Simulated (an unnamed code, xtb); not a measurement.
One start relaxed at several levels (xtb for GFN2-xTB, else the unnamed code in def2-TZVP; correlated levels with the program's default frozen cores; the unnamed code runs restricted): CH5Si3 (charge +1), drawn as [SiH2+]C1=[SiH][SiH2]1.

```xyz
9

Si    -0.0625     1.7509    -1.1023
Si     0.7170    -1.3999     0.3595
Si    -0.9166    -0.7363     1.2013
C     -0.0931     0.2264    -0.0760
H     -1.1164     2.7636    -0.9433
H      1.0160     1.9550    -2.0805
H      0.5219    -2.4282    -0.6734
H      1.9467    -1.2309     1.1477
H     -2.0132    -0.9004     2.1670
```
Charge +1, spin multiplicity 1.

MP2 started from a stationary point reached with PBE-D3(BJ)/def2-TZVP. Bonds are judged by distance (1.2 times the sum of covalent radii, 1.32 for bridging hydrogen, 1.5 where pieces are held stiffly; atoms across a flat four-ring of two O, N, S or halogen bridges, and doubly bridged s-block atoms, are not joined).

```tsv
level	first stationary point	lowering from it (kcal/mol)	final structure	point group	C–Si bonds (Å)	Si–Si bonds (Å)	Si–H bonds (Å)	lowest mode (cm⁻¹)	rough cost (core-s, shared machine)
GFN2-xTB	minimum	0.0	same bonds	Cs	1.793 to 1.929	2.332	1.455 to 1.464	146	-
PBE-D3(BJ)	minimum	0.0	same bonds	Cs	1.744 to 1.896	2.252	1.485 to 1.497	63	100
MP2	minimum	0.0	same bonds	Cs	1.737 to 1.890	2.242	1.467 to 1.475	83	500 (from a pre-relaxed start)
```

GFN2-xTB: Another start of this set ends 9.85 kcal/mol lower at this level (bonds 1 C–H, 2 C–Si, 4 H–Si, 1 Si–Si; Cs).
PBE-D3(BJ): Another start of this set ends 25.1 kcal/mol lower at this level (bonds 3 C–H, 1 C–Si, 2 H–Si, 3 Si–Si; Cs).
MP2: Another start of this set ends 16.8 kcal/mol lower at this level (bonds 3 C–Si, 6 H–Si, 1 Si–Si; Cs).
